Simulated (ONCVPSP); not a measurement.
**LDA (Perdew-Zunger) ONCV dataset for Nd (Z = 60), scalar-relativistic all-electron reference.**

Input for ONCVPSP 4.0.1:

```
# ATOM AND REFERENCE CONFIGURATION
# atsym  z   nc   nv     iexc    psfile
  Nd 60.00    9    4        3      upf
#
#   n    l    f
    1    0    2.00
    2    0    2.00
    2    1    6.00
    3    0    2.00
    3    1    6.00
    3    2   10.00
    4    0    2.00
    4    1    6.00
    4    2   10.00
    4    3    4.00
    5    0    2.00
    5    1    6.00
    6    0    2.00
#
# PSEUDOPOTENTIAL AND OPTIMIZATION
# lmax
    3
#
#   l,   rc,      ep,       ncon, nbas, qcut
    0    2.30    0.00    5    9    4.10
    1    2.70    0.00    4    8    6.20
    2    2.70    0.39    4    8    3.80
    3    1.65    0.00    3    7   11.10
#
# LOCAL POTENTIAL
# lloc, lpopt,  rc(5),   dvloc0
    4    4    1.50    6.00
#
# VANDERBILT-KLEINMAN-BYLANDER PROJECTORs
# l, nproj, debl
    0    2    0.90
    1    2    3.20
    2    2    1.20
    3    3    0.70
#
# MODEL CORE CHARGE
# icmod, fcfact, rcfact
    2    0.55    1.20
#
# LOG DERIVATIVE ANALYSIS
# epsh1, epsh2, depsh
   -3.00    5.00    0.02
#
# OUTPUT GRID
# rlmax, drl
    6.00    0.01
#
# TEST CONFIGURATIONS
# ncnf
    4
# nvcnf
#   n    l    f
    4
    4    3    4.00
    5    0    2.00
    5    1    6.00
    6    0    1.00
#
    4
    4    3    4.00
    5    0    2.00
    5    1    6.00
    6    0    0.00
#
    4
    4    3    3.00
    5    0    2.00
    5    1    6.00
    6    0    0.00
#
    4
    4    3    5.00
    5    0    2.00
    5    1    6.00
    6    0    0.00
#
```

Command:

```bash
oncvpsp.x < Nd.dat > Nd.out
```

Resulting log (shortened: citation, most of the input echo, consistency checks and plot data are left out):

```
ONCVPSP  (Optimized Norm-Conservinng Vanderbilt PSeudopotential)
scalar-relativistic version 4.0.1

#   n    l    f        energy (Ha)
    1    0    2.00    -1.5934675E+03
    2    0    2.00    -2.5777186E+02
    2    1    6.00    -2.3054066E+02
    3    0    2.00    -5.5905206E+01
    3    1    6.00    -4.7316905E+01
    3    2   10.00    -3.5373225E+01
    4    0    2.00    -1.1100386E+01
    4    1    6.00    -8.2854336E+00
    4    2   10.00    -4.2836181E+00
    4    3    4.00    -7.1215482E-02
    5    0    2.00    -1.4909636E+00
    5    1    6.00    -8.1438921E-01
    6    0    2.00    -1.3373893E-01

Reference configufation results
  iterations    30
  all-electron total energy (Ha)   -9.61709969D+03

Begin loop to  construct optimized pseudo wave functions
and semi-local pseudopoentials for all angular momenta

Calculating optimized projector #   1

 for l=   0

    Fraction of norm inside rc  0.940286
    Optimizing pswf for qcut=   4.10 a_B^-1,  ecut=   8.40 Ha
    Residual kinetic energy error=  1.09D-03 Ha

    Energy error per electron        Cutoff
         Ha          eV             Ha
         0.01000     0.27211        5.66
         0.00100     0.02721        9.11
         0.00010     0.00272       37.72
         0.00001     0.00027       44.83

Calculating optimized projector #   2

 for l=   0

    Fraction of norm inside rc  0.055936
    Optimizing pswf for qcut=   4.10 a_B^-1,  ecut=   8.40 Ha
    Residual kinetic energy error=  4.11D-04 Ha

    Energy error per electron        Cutoff
         Ha          eV             Ha
         0.01000     0.27211        2.46
         0.00100     0.02721        7.31
         0.00010     0.00272       14.43
         0.00001     0.00027       41.54

   Wellstate for l =  1  n =  8
     eigenvalue =   2.3856
     asymptotic potential =   2.8856
     half-point radius =  4.7606

Calculating optimized projector #   1

 for l=   1

    Fraction of norm inside rc  0.929709
    Optimizing pswf for qcut=   6.20 a_B^-1,  ecut=  19.24 Ha
    Residual kinetic energy error=  5.41D-09 Ha

    Energy error per electron        Cutoff
         Ha          eV             Ha
         0.01000     0.27211        4.25
         0.00100     0.02721        5.57
         0.00010     0.00272        9.50
         0.00001     0.00027       12.74

Calculating optimized projector #   2

 for l=   1

    Fraction of norm inside rc  0.177633
    Optimizing pswf for qcut=   6.20 a_B^-1,  ecut=  19.24 Ha
    Residual kinetic energy error=  1.52D-07 Ha

    Energy error per electron        Cutoff
         Ha          eV             Ha
         0.01000     0.27211        5.56
         0.00100     0.02721       11.75
         0.00010     0.00272       14.84
         0.00001     0.00027       16.54

WARNING wellstate: moderately localized bound state found for n= 5 l=  2
WARNING scattering state with energy  0.05000000
WARNING will be used for the first projector

   Wellstate for l =  2  n =  6
     eigenvalue =   0.0500
     asymptotic potential =   0.5500
     half-point radius = 23.8475

   Wellstate for l =  2  n =  7
     eigenvalue =   1.2500
     asymptotic potential =   1.7500
     half-point radius =  5.4818

Calculating optimized projector #   1

 for l=   2

    Fraction of norm inside rc  0.075310
    Optimizing pswf for qcut=   3.80 a_B^-1,  ecut=   7.20 Ha
    Residual kinetic energy error=  3.39D-05 Ha

    Energy error per electron        Cutoff
         Ha          eV             Ha
         0.01000     0.27211        3.02
         0.00100     0.02721        4.92
         0.00010     0.00272        6.56
         0.00001     0.00027       11.46

Calculating optimized projector #   2

 for l=   2

    Fraction of norm inside rc  0.154071
    Optimizing pswf for qcut=   3.80 a_B^-1,  ecut=   7.20 Ha
    Residual kinetic energy error=  1.16D-03 Ha

    Energy error per electron        Cutoff
         Ha          eV             Ha
         0.01000     0.27211        5.53
         0.00100     0.02721        7.23
         0.00010     0.00272       11.44
         0.00001     0.00027       22.50

   Wellstate for l =  3  n =  5
     eigenvalue =   0.6288
     asymptotic potential =   1.1288
     half-point radius =  4.6551

   Wellstate for l =  3  n =  6
     eigenvalue =   1.3288
     asymptotic potential =   1.8288
     half-point radius =  4.9056

Calculating optimized projector #   1

 for l=   3

    Fraction of norm inside rc  0.832768
    Optimizing pswf for qcut=  11.10 a_B^-1,  ecut=  61.64 Ha
    Residual kinetic energy error=  2.80D-05 Ha

    Energy error per electron        Cutoff
         Ha          eV             Ha
         0.01000     0.27211       41.94
         0.00100     0.02721       48.24
         0.00010     0.00272       54.14

Calculating optimized projector #   2

 for l=   3

    Fraction of norm inside rc  0.073099
    Optimizing pswf for qcut=  11.10 a_B^-1,  ecut=  61.64 Ha
    Residual kinetic energy error=  4.27D-07 Ha

    Energy error per electron        Cutoff
         Ha          eV             Ha
         0.01000     0.27211       37.62
         0.00100     0.02721       45.43
         0.00010     0.00272       51.60
         0.00001     0.00027       56.30

Calculating optimized projector #   3

 for l=   3

    Fraction of norm inside rc  0.069434
    Optimizing pswf for qcut=  11.10 a_B^-1,  ecut=  61.64 Ha
    Residual kinetic energy error=  1.47D-06 Ha

    Energy error per electron        Cutoff
         Ha          eV             Ha
         0.01000     0.27211       39.70
         0.00100     0.02721       47.54
         0.00010     0.00272       53.67
         0.00001     0.00027       58.18

Construct Vanderbilt / Kleinmman-Bylander projectors

B matrix Hermiticity error, ll=   0
   1   2    9.4375E-05

  Orthonormal projector coefficients  1.8257E+02  1.3375E+00

B matrix Hermiticity error, ll=   1
   1   2    2.4288E-04

  Orthonormal projector coefficients  3.6017E+00  8.2283E-01

B matrix Hermiticity error, ll=   2
   1   2    2.5754E-05

  Orthonormal projector coefficients  2.4380E+00  9.3776E-01

B matrix Hermiticity error, ll=   3
   1   2    9.8760E-05
   1   3   -1.7927E-04
   2   3    3.4764E-05

  Orthonormal projector coefficients -2.1426E+01 -1.0415E+01 -1.9771E+00

Model core correction analysis
  based on d2Exc/dn_idn_j

d2excae - all-electron derivatives

   -1.651058D-02   -1.287621D-02   -1.040323D-02   -2.002994D-03
   -1.287620D-02   -2.295755D-02   -2.036748D-02   -1.838492D-03
   -1.040324D-02   -2.036749D-02   -2.055948D-02   -3.301119D-03
   -2.002481D-03   -1.838404D-03   -3.300623D-03   -2.313681D-02

d2excps - pseudofunction derivatives with no core correction

   -4.345510D-02   -2.656043D-02   -1.871150D-02   -3.114401D-03
   -2.656133D-02   -2.666080D-02   -2.240220D-02   -2.205726D-03
   -1.871200D-02   -2.240232D-02   -2.211585D-02   -3.474697D-03
   -3.114030D-03   -2.205679D-03   -3.474186D-03   -2.317335D-02

rms 2nd derivative error    8.894625E-03

amplitude prefactor, scale prefactor
   13.6838    1.1356

d2excps - pseudofunction derivatives with core correction

   -2.328102D-02   -1.686876D-02   -1.345355D-02   -2.273976D-03
   -1.686937D-02   -2.036304D-02   -1.915177D-02   -1.674733D-03
   -1.345410D-02   -1.915176D-02   -2.005983D-02   -3.227459D-03
   -2.273472D-03   -1.674610D-03   -3.226937D-03   -2.312593D-02

rms 2nd derivative error    2.579795E-03

Pseudoatom total energy  -57.357490

Diagnostic tests using Vanderbilt-Kleinman-Bylander pseudopotentials
  1 or more projectors used as specified by nproj input data

   l    rcore       rmatch      e in        delta e   norm test  slope test

   0   2.3098744   2.3800072  -1.4909636   0.0000005   1.0000952   1.0000911
   0   2.3098744   2.3800072  -0.1337389   0.0000013   1.0000278   1.0000232

   1   2.7147750   2.7972015  -0.8143892   0.0000001   1.0000926   1.0000932
   1   2.7147750   2.7972015   2.3856108   0.0000035   1.0001899   1.0001899

   2   2.7147750   2.7972015   0.0500000   0.0000018   1.0000554   1.0000554
   2   2.7147750   2.7972015   1.2500000   0.0000134   1.0001537   1.0001537

   3   1.6523477   1.7025166  -0.0712155  -0.0000038   1.0002033   1.0001841
   3   1.6523477   1.7025166   0.6287845  -0.0000020   1.0003515   1.0003515
   3   1.6523477   1.7025166   1.3287845  -0.0000011   1.0003364   1.0003364

 Testing for bound ghosts
   n   l    E NL Schr. Eq   E Basis Diag.   E Cutoff

   1   0       -1.490963       -1.490960     65.73
   2   0       -0.133738       -0.104359     65.73

   2   1       -0.814389       -0.814354     41.30

   3   2       -0.075697       -0.071549     46.84

   4   3       -0.071219       -0.069047    142.46

 Testing for highly-localized positive-energy ghosts
       l    <radius>/rc     E Basis Diag.   E Cutoff

       0        0.996624       11.673798     65.73  WARNING - GHOST(+)

       0        0.454732      193.518970     65.73  WARNING - GHOST(+)

Test configuration 0

   n   l     f        eae           eps        diff
   1   0  2.0000-1593.46745877
   2   0  2.0000 -257.77186388
   2   1  6.0000 -230.54066193
   3   0  2.0000  -55.90520564
   3   1  6.0000  -47.31690493
   3   2 10.0000  -35.37322460
   4   0  2.0000  -11.10038552
   4   1  6.0000   -8.28543358
   4   2 10.0000   -4.28361810
   4   3  4.0000   -0.07121548   -0.07121932   -3.84D-06
   5   0  2.0000   -1.49096363   -1.49096308    5.50D-07
   5   1  6.0000   -0.81438921   -0.81438915    6.44D-08
   6   0  2.0000   -0.13373893   -0.13373768    1.25D-06

    Total energies and differences
      AE_ref= -9.61709969D+03  AE_tst= -9.61709969D+03  dif=  0.00D+00
      PS_ref= -5.73574903D+01  PS_tst= -5.73574903D+01  dif= -6.08D-11
      PSP excitation error=  6.08D-11

Test configuration 1

   n   l     f        eae           eps        diff
   1   0  2.0000-1593.68837291
   2   0  2.0000 -257.99168854
   2   1  6.0000 -230.76062904
   3   0  2.0000  -56.12359734
   3   1  6.0000  -47.53532768
   3   2 10.0000  -35.59178390
   4   0  2.0000  -11.31932739
   4   1  6.0000   -8.50457783
   4   2 10.0000   -4.50310899
   4   3  4.0000   -0.29089791   -0.29160845   -7.11D-04
   5   0  2.0000   -1.71323999   -1.71296352    2.76D-04
   5   1  6.0000   -1.03586572   -1.03562596    2.40D-04
   6   0  1.0000   -0.31071417   -0.31066822    4.60D-05

    Total energies and differences
      AE_ref= -9.61709969D+03  AE_tst= -9.61687899D+03  dif=  2.21D-01
      PS_ref= -5.73574903D+01  PS_tst= -5.71370775D+01  dif=  2.20D-01
      PSP excitation error=  2.82D-04

Test configuration 2

   n   l     f        eae           eps        diff
   1   0  2.0000-1593.94645582
   2   0  2.0000 -258.24804963
   2   1  6.0000 -231.01718146
   3   0  2.0000  -56.37788357
   3   1  6.0000  -47.78965510
   3   2 10.0000  -35.84630832
   4   0  2.0000  -11.57423194
   4   1  6.0000   -8.75973725
   4   2 10.0000   -4.75869157
   4   3  4.0000   -0.54601208   -0.54789776   -1.89D-03
   5   0  2.0000   -1.97145854   -1.97098694    4.72D-04
   5   1  6.0000   -1.29179102   -1.29129451    4.97D-04

    Total energies and differences
      AE_ref= -9.61709969D+03  AE_tst= -9.61647511D+03  dif=  6.25D-01
      PS_ref= -5.73574903D+01  PS_tst= -5.67331702D+01  dif=  6.24D-01
      PSP excitation error=  2.51D-04

Test configuration 3

psatom: WARNING lschvkbb convergence error n,l,iter=   4   3   3
ea(ii),et,emin,emax -7.121932E-02 -7.834125E-02 -7.834125E-02 -7.834125E-02
run_config: WARNING for fully non-local PS atom, stg. 1
 WARNING no output for configuration 4

Test configuration 4

   n   l     f        eae           eps        diff
   1   0  2.0000-1593.49525775
   2   0  2.0000 -257.78236928
   2   1  6.0000 -230.55329699
   3   0  2.0000  -55.89515431
   3   1  6.0000  -47.30730102
   3   2 10.0000  -35.36549904
   4   0  2.0000  -11.09745527
   4   1  6.0000   -8.28570817
   4   2 10.0000   -4.28994411
   4   3  5.0000   -0.11451173   -0.11647666   -1.96D-03
   5   0  2.0000   -1.56841437   -1.55782332    1.06D-02
   5   1  6.0000   -0.91061529   -0.90331254    7.30D-03

    Total energies and differences
      AE_ref= -9.61709969D+03  AE_tst= -9.61679347D+03  dif=  3.06D-01
      PS_ref= -5.73574903D+01  PS_tst= -5.70464504D+01  dif=  3.11D-01
      PSP excitation error= -4.83D-03
```

The run took about 8.4 s on one core of a shared server CPU.
